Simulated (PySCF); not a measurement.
All values below come from B3LYP-D3(BJ)/def2-TZVP // BP86-D3(BJ)/def2-SVP run with PySCF. Isolated molecules, 0 K electronic values unless said otherwise. B3LYP has the VWN-RPA correlation part, as in Gaussian. 

Reference species: [Mo(CO)5(CNH)] (neutral, multiplicity 1).

```yaml
dipole_moment: 4.67 D
HOMO–LUMO gap: 4.72 eV
```

Changed species: [Mo(CO)5(NH3)] (L = NH3; the reference has L = CNH).

Task: Predict the effect on the dipole moment and HOMO–LUMO gap.

Result: the dipole moment increases by 1.78 D, to 6.45 D; the HOMO–LUMO gap falls by 0.85 eV, to 3.87 eV.
